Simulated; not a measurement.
Ionisation ladder of praseodymium, from Pr XXIII to Pr XLIV. Each ion is in the ground configuration listed by NIST, and IE = E(next ion) - E(this ion). All-electron calculation, non-relativistic Kohn-Sham, PBE, spin-polarised, spherical densities, point nucleus; open shells are filled with parallel spins first (spin-orbit coupling, left out, can overturn this in heavy ions); relativity is left out, which matters for an element this heavy. Program: a radial shooting solver on a logarithmic mesh with Libxc functionals.

| species | configuration | E (hartree) | IE, Delta-SCF (eV) | -e(HOMO) (eV) | HOMO | <r> HOMO (bohr) | IE, NIST (eV) | kind | error (eV) |
|---|---|---|---|---|---|---|---|---|---|
| Pr XXIII | [Kr] 4d1 | -8715.8603 | 664.32 | 646.27 | 4d up | 0.611 | 663 | theory | +1.3 |
| Pr XXIV | [Kr] | -8691.4471 | 800.66 | 782.48 | 4p | 0.601 | 803 | theory | -2.3 |
| Pr XXV | [Ar] 3d10 4s2 4p5 | -8662.0236 | 836.96 | 818.83 | 4p down | 0.596 | 840 | theory | -3.0 |
| Pr XXVI | [Ar] 3d10 4s2 4p4 | -8631.2659 | 873.00 | 855.04 | 4p down | 0.591 | 880 | theory | -7.0 |
| Pr XXVII | [Ar] 3d10 4s2 4p3 | -8599.1838 | 920.21 | 901.32 | 4p up | 0.586 | 920 | theory | +0.2 |
| Pr XXVIII | [Ar] 3d10 4s2 4p2 | -8565.3669 | 957.88 | 939.07 | 4p up | 0.581 | 985 | theory | -27.1 |
| Pr XXIX | [Ar] 3d10 4s2 4p1 | -8530.1655 | 995.22 | 976.63 | 4p up | 0.576 | 1028 | theory | -32.8 |
| Pr XXX | [Ar] 3d10 4s2 | -8493.5920 | 1089.5 | 1071.0 | 4s | 0.571 | 1124 | theory | -34.5 |
| Pr XXXI | [Ar] 3d10 4s1 | -8453.5533 | 1131.5 | 1112.7 | 4s up | 0.567 | 1170 | semi-emp. | -38.4 |
| Pr XXXII | [Ar] 3d10 | -8411.9706 | 2030.1 | 1985.0 | 3d | 0.241 | 2019 | theory | +11.1 |
| Pr XXXIII | [Ar] 3d9 | -8337.3649 | 2121.1 | 2075.4 | 3d down | 0.238 | 2108 | theory | +13.1 |
| Pr XXXIV | [Ar] 3d8 | -8259.4154 | 2213.2 | 2167.0 | 3d down | 0.236 | 2202 | theory | +11.2 |
| Pr XXXV | [Ar] 3d7 | -8178.0814 | 2306.3 | 2259.6 | 3d down | 0.233 | 2304 | theory | +2.3 |
| Pr XXXVI | [Ar] 3d6 | -8093.3264 | 2400.2 | 2353.1 | 3d down | 0.231 | 2400 | theory | +0.2 |
| Pr XXXVII | [Ar] 3d5 | -8005.1204 | 2523.0 | 2474.0 | 3d up | 0.228 | 2501 | theory | +22.0 |
| Pr XXXVIII | [Ar] 3d4 | -7912.4003 | 2621.9 | 2572.3 | 3d up | 0.226 | 2628 | theory | -6.1 |
| Pr XXXIX | [Ar] 3d3 | -7816.0468 | 2721.8 | 2671.7 | 3d up | 0.224 | 2729 | theory | -7.2 |
| Pr XL | [Ar] 3d2 | -7716.0213 | 2822.7 | 2772.1 | 3d up | 0.222 | 2838 | theory | -15.3 |
| Pr XLI | [Ar] 3d1 | -7612.2902 | 2924.2 | 2873.3 | 3d up | 0.220 | 2941 | theory | -16.8 |
| Pr XLII | [Ar] | -7504.8266 | 3204.8 | 3160.6 | 3p | 0.251 | 3227 | theory | -22.2 |
| Pr XLIII | [Ne] 3s2 3p5 | -7387.0516 | 3292.8 | 3248.9 | 3p down | 0.249 | 3319 | theory | -26.2 |
| Pr XLIV | [Ne] 3s2 3p4 | -7266.0436 | 3379.5 | 3336.5 | 3p down | 0.248 | 3419 | theory | -39.5 |

Reference values: NIST Atomic Spectra Database (exp. = measured, semi-emp. = semi-empirical, theory = theoretical value adopted there). The ionisation energy per charge of the ion left behind rises most, in proportion, at Pr XXXII ([Ar] 3d10), from 36.501 to 63.441 eV. Relativity is left out here, which matters for elements this heavy. Open shells are spherical and high-spin; term and fine-structure splittings are not resolved.

Timing: 23 timed runs behind this took 0.09 to 0.16 s of wall time each (median 0.12 s), on one thread (processor not recorded).
